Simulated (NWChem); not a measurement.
```json
[
 {"": "A", "SMILES": "[F][Sn][Br]", "formula": "SnBrF, singlet", "geometry optimised at": "PBE0/def2-SVP"},
 {"": "B", "SMILES": "[F][Sn][F]", "formula": "SnF2, singlet", "geometry optimised at": "PBE0/def2-SVP"},
 {"": "C", "SMILES": "[Br][Mg][I]", "formula": "MgIBr", "geometry optimised at": "PBE0/def2-SVP"},
 {"": "D", "SMILES": "Br[Se]I", "formula": "SeIBr", "geometry optimised at": "PBE0/def2-SVP"}
]
```

**Question.** Rank by static isotropic polarisability, lowest first, as NWChem gives it at CAM-B3LYP/def2-SVPD; def2 core potentials past Kr.

**Answer.** B (36.6 bohr³), A (62.4 bohr³), C (81.6 bohr³), D (88.4 bohr³)
